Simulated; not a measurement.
```yaml
crystal:
  periodic: [false, false, false]
  atoms:
    - {symbol: Na, position_ang: [-1.716383, 0.091384, 3.744782]}
    - {symbol: Cl, position_ang: [-0.125565, -1.982398, 3.892295]}
    - {symbol: Na, position_ang: [1.716812, -0.078081, 3.733256]}
    - {symbol: Cl, position_ang: [0.125442, 1.999143, 3.878329]}
    - {symbol: Na, position_ang: [-0.291304, 2.221100, 1.278741]}
    - {symbol: Cl, position_ang: [-2.328441, 0.453294, 1.224577]}
    - {symbol: Na, position_ang: [-2.218807, -0.285798, -1.291891]}
    - {symbol: Cl, position_ang: [-0.475127, -2.350285, -1.225921]}
    - {symbol: Na, position_ang: [0.271973, -2.217639, 1.288248]}
    - {symbol: Cl, position_ang: [2.338283, -0.477809, 1.226637]}
    - {symbol: Na, position_ang: [2.213025, 0.289668, -1.275906]}
    - {symbol: Cl, position_ang: [0.458815, 2.343293, -1.231923]}
    - {symbol: Cl, position_ang: [-1.979376, 0.122451, -3.887888]}
    - {symbol: Na, position_ang: [-0.075824, -1.722167, -3.732362]}
    - {symbol: Cl, position_ang: [1.996334, -0.125969, -3.873053]}
    - {symbol: Na, position_ang: [0.090133, 1.719833, -3.747920]}
basis:
  gaussian: {orbitals: def2-TZVP, initial_orbitals: start.molden}
hamiltonian: {xc: pbe0, dispersion: d4}
scf: {omitted_lower_state_checks: [starts]}
output: {forces: true, orbitals: {seedname: orbitals}}
```

The file start.molden holds the orbitals of an earlier run on this structure, at another level or in another basis.

```sh
$ dft run in.yaml --threads 6 --pin off --events-out ev --progress --plain --max-ram 7833MiB
```

(1) Does this run fit into the memory that it is given?

Answers

(1) No. It has 552 basis functions, and the program plans for 9 GiB where 8 GiB are given.

Time and hardware: the PBE0-D4/def2-TZVP single point behind this (16 atoms in its input) lasted 6.5 s of wall time on 6 threads of Intel Xeon 6975P-C. The host was shared, so the time is rough. The program was a development build.
